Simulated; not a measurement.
CCl3, charge -1, singlet, at a GFN2-xTB geometry (a gas-phase anion, which may not be bound at this level); the program with CCSD/6-31G.

A correct input:

The program was given this input:
Input:
```yaml
crystal:
  periodic: [false, false, false]
  atoms:
    - {symbol: C, position_ang: [-0.01109338, -0.01005188, 0.65819826]}
    - {symbol: Cl, position_ang: [0.00076126, 1.66832402, -0.05198398]}
    - {symbol: Cl, position_ang: [1.44532711, -0.83228868, -0.06582593]}
    - {symbol: Cl, position_ang: [-1.44217306, -0.83248762, -0.11449536]}
basis:
  gaussian:
    orbitals: 6-31G
total_charge: -1
magnetization: {spin_polarized: false}
correlation: {method: ccsd}
```

It converges to -1416.42116 Eh.

Edit:
```diff
   gaussian:
-    orbitals: 6-31G
+  orbitals: 6-31G
 total_charge: -1
```

What does the program do after this edit?

The block under gaussian lost its indent. The program stops before any SCF cycle: `Error: YAML parse error: error: line 9 column 11: 'gaussian:' is empty; name the basis at 'orbitals', or remove the key`.

Edit:
```diff
 crystal:
-  periodic: [false, false, false]
   atoms:
```

What happens when this is run?

periodic was left out. The program stops before any SCF cycle: `Error: YAML parse error: error: line 2 column 3: crystal: missing field 'lattice' (a structure is typed as 'lattice' and 'atoms', a molecule's as 'atoms' in Å alone, or read from a run's directory, 'checkpoint')`.

Edit:
```diff
-    - {symbol: Cl, position_ang: [1.44532711, -0.83228868, -0.06582593]}
+    - {symbol: Cl, position_ang: [0.42583277, -0.25672292, 0.44099100]}
```

What does the program do after this edit?

Two atoms were placed far too close. The run ends without an error, but with the wrong result: -1406.02406 Eh against -1416.42116 Eh for the correct input (10.40 Eh).

Edit:
```diff
 magnetization: {spin_polarized: false}
-correlation: {method: ccsd}
+correlation: {method: "DLPNO-CCSD(T)"}
```

What does the program do after this edit?

The method is typed in another program's spelling. The program stops before any SCF cycle: `Error: YAML parse error: error: line 13 column 23: unknown variant 'DLPNO-CCSD(T)', expected one of mp2, rpa, ccsd, ccsd_t, bccd, bccd_t, ccsdt, ccsdt_q, ccsdt_q_b, ccsdtq, fci, sc_nevpt2, fic_nevpt4_sd, fic_mrcisd_q, fic_mrcisd_q_relaxed`.
